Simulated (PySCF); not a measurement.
# Heavy-atom effects in `[O+]#[C-]->[Ag][N]([SiH3])[SiH3]`, CH6AgNOSi2

Bonds: Ag1-C2 1.983 Å, Ag1-N4 2.015 Å, C2-O3 1.127 Å, N4-Si5 1.729 Å, N4-Si6 1.729 Å. Si5 carries H7, H8, H9; Si6 carries H10, H11, H12.

Method: GIAO shieldings at PBE0/pcSseg-1 (x2c-TZVPall-2c with s functions decontracted on Ag), no solvent, finite nuclei, PBE0-D3(BJ)/def2-SVP geometry; PySCF integrals, density fitting.

Equivalent atoms are averaged.

Isotropic shieldings, scalar-relativistic X2C:
```
               atoms  σ (ppm)
                 Ag1     3067
                  O3    -63.5
                  N4    249.7
                  C2      5.6
H7/H8/H9/H10/H11/H12    26.31
```

Q: Give the shieldings of the two-component calculation and the changes.

A: 
```tsv
atoms	place against the nearest atom past Zn	spin change	σ, full (ppm)
Ag1	itself	+712	3780
O3	2 bonds away	+0.8	-62.7
N4	bonded	-3.3	246.4
C2	bonded	-3.4	2.2
H7/H8/H9/H10/H11/H12	3 bonds away	-0.03	26.28
```

Spin change: spin–orbit X2C less spin-free X2C; at a heavy nucleus it also holds the spin-dependent field terms, which shield all compounds of the element alike (a few ppm at F already). Among H and C the largest spin change is at C2 (bonded): deshielded by 3.4 ppm, so its chemical shift rises against a spin-free estimate.

Q: How much does spin–orbit coupling lower the total energy, and what happens to the HOMO–LUMO gap?

A: With screened-nuclear spin–orbit coupling the energy falls by 15.0 eV, nearly all of it in the cores of the heavy atoms; the gap stays at 3.96 eV.

Timing: of two timed runs behind this (inputs of 12 atoms), the shorter needed 72 s of wall time and the longer 4.5 min, on one thread of Arm Neoverse V1. The hosts were shared, so the times are rough.
